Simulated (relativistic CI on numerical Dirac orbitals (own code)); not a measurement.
Computed by Dirac-Coulomb-Breit CI, orbitals from a KLI potential per configuration, QED by a radiative potential, unscaled Slater integrals (own radial code, finite nucleus).

The strongest absorption lines from the ground level of an ion, among the configurations computed and to levels below about 3000 eV (vacuum wavelength in Å, gf): 7.1815 (0.12), 9.4704 (0.7), 9.7851 (0.025), 10.437 (0.61), 11.277 (0.55), 27.312 (3.6), 33.728 (0.43), 38.996 (0.0011).

Q: Which ion is it?
A. Bh⁶¹⁺
B. Es⁵¹⁺
C. Es⁵³⁺
D. Lr⁵⁷⁺

A: C. Es⁵³⁺ has 46 electrons and the ground level 4s2 4p6 4d10 1S_0; the strongest line goes to 4s2 4p6 4d9 4f 1P°_1. The pattern of lines fixes the number of electrons, and along that sequence the line energies rise steadily with the charge (about as its square where n changes within one kind of shell, about linearly where n is kept but much faster in heavy ions where fine structure, which grows about as Z⁴, sets the gap, and irregularly where shells cross), which fixes Z. Configurations outside the model, such as inner-shell arrays, can give stronger lines. At this charge energies of transitions that change n are usually good to better than 1 %, and those within a shell (Δn = 0) to a few per cent.

LS names give the leading component of a level, which can be under half, so a name can repeat, a term be missing and a line seem to break the LS rules.

Cost: the run behind this took 3.1 s of wall time on one thread of Arm Neoverse N1. The host was shared with other jobs, which can slow a run.
